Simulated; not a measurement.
Intended: CaF2, charge -1, doublet, geometry from GFN2-xTB (such geometries of metal compounds can be far from the true shape) (a state made from the parent by changing its charge; the spin is typed, not shown lowest) (a gas-phase anion, which may not be bound at this level), R2SCAN/STO-3G.

The program was given this input:
Input:
```yaml
crystal:
  periodic: [false, false, false]
  atoms:
    - {symbol: Ca, position_ang: [0.00000000, 0.00000000, 0.00000000]}
    - {symbol: F, position_ang: [0.00000000, 0.00000000, 1.88609121]}
    - {symbol: F, position_ang: [-0.00000000, -0.00000000, -1.88609121]}
basis:
  gaussian:
  orbitals: STO-3G
hamiltonian:
  xc: r2scan
total_charge: -1
magnetization: {spin_polarized: true, initial_magnetization: 1}
```

Output, abridged:

```
Error: YAML parse error: error: line 8 column 11: `gaussian:` is empty; name the basis at `orbitals`, or remove the key
  --> <input>:8:11
   |
 6 |     - {symbol: F, position_ang: [-0.00000000, -0.00000000, -1.88609121]}
 7 | basis:
 8 |   gaussian:
   |           ^ `gaussian:` is empty; name the basis at `orbitals`, or remove the key
 9 |   orbitals: STO-3G
10 | hamiltonian:
   |
```

Q: Find the mistake and give the fix.

A: The block under gaussian lost its indent. The program stops before any SCF cycle: `Error: YAML parse error: error: line 8 column 11: 'gaussian:' is empty; name the basis at 'orbitals', or remove the key`. Mend: indent orbitals under gaussian.
Input:
```diff
   gaussian:
-  orbitals: STO-3G
+    orbitals: STO-3G
 hamiltonian:
```
The mended run converges to -867.16460 Eh.
